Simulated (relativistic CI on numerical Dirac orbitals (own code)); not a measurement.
**Electric-dipole transitions in Db XCVI**

Method of calculation: Dirac-Coulomb-Breit CI, separate exchange-only KLI orbitals for each configuration, model QED, unscaled Slater integrals (own radial code, finite nucleus).

Configurations in the expansion (outside the closed core 1s2): 2s2 2p6, 2s2 2p5 3s, 2s2 2p5 3p, 2s2 2p5 3d, 2s 2p6 3s, 2s 2p6 3p, 2s2 2p5 4s, 2s2 2p5 4p, 2s 2p6 3d, 2s2 2p5 4d, 2s2 2p5 4f, 2s2 2p4 3s2, 2s2 2p4 3s 3p, 2s2 2p5 5s, 2s2 2p4 3s 3d, 2s2 2p5 5p, 2s2 2p4 3p2, 2s2 2p5 5d, 2s2 2p5 5f, 2s2 2p5 5g, 2s2 2p4 3p 3d, 2s 2p5 3s2, 2s2 2p4 3d2, 2s 2p6 4s, 2s 2p6 4p, 2s 2p6 4d, 2s 2p5 3s 3p, 2s 2p6 4f, 2s 2p5 3s 3d, 2s 2p5 3p2, 2s 2p5 3p 3d, 2s 2p6 5s, 2s 2p6 5p, 2s 2p6 5d, 2s 2p6 5f, 2s 2p6 5g. Levels of other configurations are missing.

```
λ vac (nm)                  Lower                  Upper   A (s⁻¹)  E lower (Ry)  E upper (Ry)
   0.04622       2s2 2p6 1S_0 [1]  2s2 2p5 3d 3D°_1 [53]  8.58e+15          0.00       1971.70
   0.06332       2s2 2p6 1S_0 [1]  2s2 2p5 3d 1P°_1 [17]  1.20e+16          0.00       1439.11
   0.14457    2s2 2p5 3p 3D_3 [6]   2s 2p6 3p 3P°_2 [56]  6.08e+14       1383.81       2014.13
   0.14478   2s2 2p5 3s 3P°_2 [2]    2s 2p6 3s 3S_1 [26]  7.05e+14       1204.42       1833.83
   0.17960    2s2 2p5 3p 3D_3 [6]  2s2 2p5 4d 3F°_4 [38]  5.84e+14       1383.81       1891.20
   0.17992    2s2 2p5 3p 3P_2 [8]  2s2 2p5 4d 3D°_3 [40]  4.66e+14       1385.51       1891.99
   0.18523  2s2 2p5 3d 3F°_3 [11]   2s2 2p5 4f 3G_4 [42]  1.18e+15       1402.77       1894.74
   0.18528  2s2 2p5 3d 3P°_1 [12]   2s2 2p5 4f 3F_2 [44]  7.29e+14       1403.23       1895.06
   0.18556  2s2 2p5 3d 3D°_2 [13]   2s2 2p5 4f 3F_3 [45]  9.40e+14       1404.10       1895.18
   0.19521  2s2 2p5 3d 3F°_4 [14]   2s2 2p5 4f 3G_5 [46]  1.19e+15       1434.05       1900.86
   0.19532  2s2 2p5 3d 3P°_2 [54]  2s2 2p5 4f 3D_3 [121]  1.12e+15       2001.86       2468.41
   0.19543  2s2 2p5 3d 3F°_3 [55]  2s2 2p5 4f 3G_4 [120]  1.18e+15       2002.09       2468.38
   0.19551  2s2 2p5 3d 1D°_2 [15]   2s2 2p5 4f 1F_3 [48]  9.67e+14       1435.08       1901.19
   0.19591  2s2 2p5 3d 3D°_3 [16]   2s2 2p5 4f 3F_4 [49]  1.05e+15       1436.16       1901.30
   0.19725  2s2 2p5 3d 1P°_1 [17]   2s2 2p5 4f 1D_2 [47]  9.36e+14       1439.11       1901.11
   0.39896  2s2 2p5 4d 3F°_3 [35]   2s2 2p5 5f 3G_4 [78]  2.07e+14       1877.67       2106.08
   0.41797  2s2 2p5 4d 3F°_4 [38]   2s2 2p5 5f 3G_5 [82]  2.19e+14       1891.20       2109.23
   0.41906  2s2 2p5 4d 3D°_3 [40]   2s2 2p5 5f 3F_4 [85]  1.95e+14       1891.99       2109.45
   0.42433   2s2 2p5 4f 3G_4 [42]  2s2 2p5 5g 3H°_5 [86]  3.59e+14       1894.74       2109.49
   0.42434   2s2 2p5 4f 3D_1 [43]  2s2 2p5 5g 3F°_2 [87]  2.87e+14       1894.79       2109.54
   0.42474   2s2 2p5 4f 3F_2 [44]  2s2 2p5 5g 3G°_3 [88]  2.91e+14       1895.06       2109.61
   0.42496   2s2 2p5 4f 3F_3 [45]  2s2 2p5 5g 3G°_4 [89]  3.19e+14       1895.18       2109.62
   0.43292   2s2 2p5 4f 3G_5 [46]  2s2 2p5 5g 3H°_6 [90]  3.61e+14       1900.86       2111.35
   0.43334   2s2 2p5 4f 1D_2 [47]  2s2 2p5 5g 1F°_3 [91]  3.23e+14       1901.11       2111.40
   0.43338   2s2 2p5 4f 1F_3 [48]  2s2 2p5 5g 1G°_4 [92]  3.22e+14       1901.19       2111.46
   0.43359   2s2 2p5 4f 3F_4 [49]  2s2 2p5 5g 3G°_5 [93]  3.36e+14       1901.30       2111.47
   0.50800   2s2 2p5 3s 3P°_2 [2]    2s2 2p5 3p 3D_3 [6]  6.59e+13       1204.42       1383.81
   0.50964    2s2 2p5 3p 3D_2 [4]  2s2 2p5 3d 3F°_3 [11]  4.76e+13       1223.96       1402.77
    1.2440  2s2 2p5 4s 3P°_2 [22]   2s2 2p5 4p 3D_3 [30]  1.57e+13       1797.25       1870.50
    1.2558   2s2 2p5 4p 3D_2 [24]  2s2 2p5 4d 3F°_3 [35]  1.37e+13       1805.10       1877.67
```

Terms are leading LS components. Brackets give the number of a level in order of energy, since labels repeat. The list gives strong lines, with weight on those to low levels, without lines whose two gauges differ by over a factor of 2.5, among the lowest 121 of 838 levels, so that lines to higher ones, which can be the strongest, are missing. Levels whose partners in the same complex of configurations lie outside the list can be far off, and so can their lines. Rates are taken at the computed energies, electric ones in the length gauge.

At this charge energies of transitions that change n are usually good to better than 1 %, and those within a shell (Δn = 0) to a few per cent.

From the table, what is the radiative lifetime of 2s2 2p5 3d 3D°_1?

The listed rates from this level add up to about 8.58e+15 s⁻¹, 99 % of its decay; with all channels τ = 1.16e-16 s.

LS names give the leading component of a level, which can be under half, so a name can repeat, a term be missing and a line seem to break the LS rules.

The run behind this took 2.4 s (wall time) on one thread (processor not recorded).
